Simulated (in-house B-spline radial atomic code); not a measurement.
The outermost shell (largest non-relativistic mean radius) with and without relativity; Dirac values are averaged over j. Computed with a B-spline radial code for spherical atoms: non-relativistic Hartree-Fock and Dirac-Hartree-Fock, averages of the configuration (point nuclei without relativity, finite nuclei with it).

For ions that NIST doesn't list, the configuration is carried over from the isoelectronic series.

```json
{"ion": "Co2+", "configuration": "[Ar] 3d7", "outermost shell": "3d", "radius non-relativistic (bohr)": "0.99706", "radius Dirac (bohr)": "1.0016", "radius change (%)": "0.45555", "level non-relativistic (eV)": "-36.562", "level Dirac (eV)": "-36.295", "spin-orbit splitting (eV)": "0.21386"}
{"ion": "Rh2+", "configuration": "[Kr] 4d7", "outermost shell": "4d", "radius non-relativistic (bohr)": "1.4199", "radius Dirac (bohr)": "1.4325", "radius change (%)": "0.8817", "level non-relativistic (eV)": "-32.686", "level Dirac (eV)": "-32.188", "spin-orbit splitting (eV)": "0.46307"}
{"ion": "Ir2+", "configuration": "[Xe] 4f14 5d7", "outermost shell": "5d", "radius non-relativistic (bohr)": "1.5805", "radius Dirac (bohr)": "1.6079", "radius change (%)": "1.7358", "level non-relativistic (eV)": "-31.128", "level Dirac (eV)": "-30.013", "spin-orbit splitting (eV)": "1.3233"}
{"ion": "Mt2+", "configuration": "[Rn] 5f14 6d5 7s2", "outermost shell": "7s", "radius non-relativistic (bohr)": "3.0358", "radius Dirac (bohr)": "2.4432", "radius change (%)": "-19.52", "level non-relativistic (eV)": "-21.685", "level Dirac (eV)": "-28.263", "spin-orbit splitting (eV)": "-"}
```

Time and hardware: 8 timed runs behind this took 0.05 to 2.3 s of wall time each (median 0.65 s), on one thread (processor not recorded).
